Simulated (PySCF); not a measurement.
## Distorted geometries of Ac(OH)3

Ac(OH)3 (singlet). PySCF 2.14.0, RKS PBE, Ac Stuttgart RSC 1997 with ECP60, O def2-SVP, H def2-SVP; non-relativistic Hamiltonian with scalar-relativistic core potentials where named; density fitting; no spin-orbit coupling. Relaxed geometry:

```xyz
7

Ac    0.0000    0.0000   -0.6188
O     2.1289    0.0000    0.0454
H     2.9832    0.0000    0.5020
O    -1.0644    1.8437    0.0454
H    -1.4916    2.5836    0.5020
O    -1.0644   -1.8437    0.0454
H    -1.4916   -2.5836    0.5020
```

Problem. Order these distorted geometries by energy above the relaxed one, lowest first.
A.
```xyz
7

Ac    0.0232    0.0000   -0.5857
O     2.0819   -0.0035    0.0433
H     3.0200   -0.0141    0.4576
O    -1.0888    1.8584    0.0951
H    -1.4375    2.5762    0.4753
O    -1.0647   -1.8426    0.0220
H    -1.5340   -2.5744    0.5157
```
B.
```xyz
7

Ac   -0.1239    0.0767   -0.6712
O     2.1340   -0.1183    0.0698
H     3.0226    0.1806    0.5328
O    -1.1417    1.8471    0.0104
H    -1.4137    2.5235    0.5108
O    -0.9840   -1.8300    0.0993
H    -1.4933   -2.6796    0.4714
```
C.
```xyz
7

Ac   -0.1376   -0.0749   -0.4099
O     2.3710   -0.0083   -0.1533
H     3.0641    0.2042    0.4620
O    -1.1119    1.8055   -0.0528
H    -1.5737    2.6663    0.4292
O    -0.9554   -1.8521    0.2519
H    -1.6566   -2.7407    0.4961
```

Solution. A (0.38 eV), B (0.80 eV), C (1.69 eV).

Problem. Which forces (eV/Å) act in the one that lies 1.69 eV up?

Solution. 
```
Ac   4.52  1.60 -1.42
O   -2.92 -0.28 -0.80
H    0.83  0.23  0.65
O   -2.50  4.37  2.30
H    1.65 -3.07 -1.85
O   -4.68 -6.57  2.00
H    3.10  3.72 -0.87
```
Forces carry noise of the integration grid, about 0.01 to 0.03 eV/Å.

Time and hardware: 4 timed runs behind this (inputs of 7 atoms) took 5.6 to 59 s of wall time each, on 4 threads of Arm Neoverse V2. The hosts were shared with other jobs, which can slow a run.
